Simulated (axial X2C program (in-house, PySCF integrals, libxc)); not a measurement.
The numbers below are computed, except where a source is named.
NCmO²⁺: input and output of an open-shell CI run

Program: an axial X2C code built on PySCF integrals.

Input and command:
```json
{"zs": [7, 96, 8], "q": 2, "bas": ["dyall-v2z", "dyall-v2z", "dyall-v2z"], "r0": 1.72, "metal": 1, "shells": [[3, [2, 3], 3], [3, [1], 0]], "fix": 0, "emax": 3.5, "nroots": 6, "r2": 1.68}
```
```bash
python soci.py task.json out
```

Keys: zs atomic numbers; q charge; bas basis sets; r0 starting distance in Å; metal index of the metal atom; shells open shells as [l, |m| values, electrons]; fix electron count of the first shell held; emax energy window in eV; nroots roots for each Ω; r2 second bond in Å, held.

Output at N–Cm–O held linear, bonds 1.941 and 1.680 Å (the second held):

```
average of configuration f(δφ)3 f(π)0
basis functions 236  fitting functions 1279
iter      average energy  largest gradient
   1     -31404.375728963   4.29e+00
   2     -31404.399337145   2.82e-03
   3     -31404.399397522   7.39e-03
   4     -31404.399400373   7.62e-04
   5     -31404.399402826   2.77e-03
   6     -31404.399403411   7.08e-04
   7     -31404.399403808   1.22e-03
   8     -31404.399403995   7.37e-04
   9     -31404.399404100   2.53e-05
  10     -31404.399404123   9.82e-05
  11     -31404.399404128   5.23e-05
  12     -31404.399404129   3.36e-06
converged
CI levels
2*Omega        energy/Eh    cm-1   g(par)  dipole/D  leading shell counts
    7    -31404.51230477        0   9.408   15.679  {'3 0': 1.0}
    5    -31404.51127028      227   5.862   15.765  {'3 0': 1.0}
    3    -31404.50293355     2057   3.329   16.247  {'3 0': 1.0}
    5    -31404.45297225    13022   4.634   15.798  {'3 0': 1.0}
   17    -31404.45284141    13051  18.002   15.677  {'3 0': 1.0}
    3    -31404.45073349    13513   1.974   15.889  {'3 0': 1.0}
    7    -31404.44769550    14180   6.893   15.863  {'3 0': 1.0}
   15    -31404.44261187    15296  16.338   16.253  {'3 0': 1.0}
    5    -31404.44036169    15790   6.737   16.167  {'3 0': 1.0}
    3    -31404.43603495    16739   4.898   16.261  {'3 0': 1.0}
    1    -31404.43516381    16930   0.450   16.240  {'3 0': 1.0}
    7    -31404.43469087    17034   7.663   15.788  {'3 0': 1.0}
   13    -31404.42964535    18142  13.401   16.267  {'3 0': 1.0}
    9    -31404.42673659    18780   9.428   16.251  {'3 0': 1.0}
    5    -31404.41112780    22206   4.967   16.116  {'3 0': 1.0}
    3    -31404.40168732    24278   2.162   16.109  {'3 0': 1.0}
   15    -31404.39473430    25804  16.469   16.251  {'3 0': 1.0}
    7    -31404.39364743    26042   7.272   15.984  {'3 0': 1.0}
```

Dipoles in the output refer to the first atom as origin, so for this ion they depend on that choice.

Dynamic correlation is missing, so gaps between terms are too wide and other configurations may lie lower; the lowest level listed is that of this model, not necessarily the ground state. At most 6 roots were kept for each Ω > 0 (twice that for Ω = 0) within 3.5 eV of the lowest, so higher up levels can be missing between those listed; levels with Ω > 0 are doubly degenerate and listed once, Ω = 0 levels singly. States that fill the shells left empty in the average are placed too high. The molecule was held linear; bending was not examined.

Time and hardware: the run behind this (3 atoms in its input) needed 2.3 s on one thread of Intel Xeon Platinum 8375C (Ice Lake). The host was shared with other jobs.
